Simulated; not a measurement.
The gradient vanishes at this geometry of GeH4.

```xyz
5

Ge     0.0000     0.0000     0.0000
H      1.6083     0.0000     0.0000
H      0.0000     1.6083     0.0000
H     -1.6083     0.0000     0.0000
H      0.0000    -1.6083     0.0000
```
Charge 0, spin multiplicity 1.

### Question
Minimum or saddle, according to Hartree-Fock/def2-TZVP, restricted as run?

### Answer
First-order saddle, 2303i cm⁻¹. Vibrational wavenumbers (cm⁻¹): 2303i, 931, 1096, 1096, 1395, 1598, 1890, 1890, 2058. The lowest imaginary mode moves mainly H2, H3, H4, H5. Stepping along it and relaxing lowers the energy by 410.9 kJ/mol: the bonds are kept, in a shape that is tetrahedral (that point against this one: Ge–H 1.53 against 1.61 Å; sorted bond angles differing by up to 71°), and the point group is then Td (minimum).
